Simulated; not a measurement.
Reactions of CH$_{7}$AsOSi (`OC([SiH3])[AsH2]`).

Computed with an electronic-structure code on PBE0-D4/def2-TZVP structures; ΔE is electronic, products minus reactants. CCSD(T)/CBS is the MP2 limit (def2-TZVPP, def2-QZVPP) plus CCSD(T) − MP2 in def2-TZVPP, frozen cores. This one scheme is used for every species. Functionals use def2-TZVPP. For As, Ge, Mg, Se outer-core shells are correlated without core-valence functions, which leaves a few kJ/mol of doubt a bond. Scalar relativity is left out up to krypton. One conformer a species, not always the lowest.

```csv
reaction,CCSD(T)/CBS(def2) (eV)
`OC([SiH3])[AsH2]` + `NBO` → `NBO[SiH3]` + `OC[AsH2]`,-0.98
`OC([SiH3])[AsH2]` + `B[Se]C` → `C[Se][AsH2]` + `BC(O)[SiH3]`,0.26
`OC([SiH3])[AsH2]` + `[NH2][GeH3]` → `N[AsH2]` + `O[CH]([SiH3])[GeH3]`,0.34
`OC([SiH3])[AsH2]` + `F[SiH3]` → `[SiH3][AsH2]` + `OC(F)[SiH3]`,1.35
`OC([SiH3])[AsH2]` + `[OH][Mg][SH]` → `[SiH3][O][Mg][SH]` + `OC[AsH2]`,-1.33
`OC([SiH3])[AsH2]` + `N[SiH3]` → `OC([SiH3])N[SiH3]` + `[AsH3]`,?
`OC([SiH3])[AsH2]` + `C[SiH2]CF` → `C[SiH2]C[AsH2]` + `OC(F)[SiH3]`,?
`OC([SiH3])[AsH2]` + `O=C([SiH3])O[SiH3]` → `O=C([SiH3])[AsH2]` + `OC([SiH3])O[SiH3]`,0.80
`OC([SiH3])[AsH2]` + `[OH][Mg][Cl]` → `[SiH3][O][Mg][Cl]` + `OC[AsH2]`,-1.32
`OC([SiH3])[AsH2]` + `O[Si]1(Cl)CO1` → `[SiH3]O[Si]1(Cl)CO1` + `OC[AsH2]`,?
```

Task: Fill in the missing values. (Best estimate.)

Result: the program gave: `OC([SiH3])[AsH2]` + `N[SiH3]` → `OC([SiH3])N[SiH3]` + `[AsH3]`: +0.21 eV; `OC([SiH3])[AsH2]` + `C[SiH2]CF` → `C[SiH2]C[AsH2]` + `OC(F)[SiH3]`: -0.57 eV; `OC([SiH3])[AsH2]` + `O[Si]1(Cl)CO1` → `[SiH3]O[Si]1(Cl)CO1` + `OC[AsH2]`: -1.13 eV.

Largest T1 diagnostic: 0.016, for `O=C([SiH3])O[SiH3]`.

Wall times of runs on species here (4 to 14 atoms): PBE0-D4/def2-TZVPP single point (27 runs), 0.35 to 6.5 s each; MP2/def2-QZVPP single point (21 runs), 3.8 to 49 s each; PBE0-D4/def2-TZVP relaxation (27 runs), 1.4 s to 2.4 min each; PBE0-D4/def2-TZVP vibrational analysis (19 runs), 4.7 s to 3.3 min each. They ran on 2 to 4 threads of various AMD EPYC, Arm Neoverse and Intel Xeon processors (where recorded). Some hosts were shared, and the program was a development build.
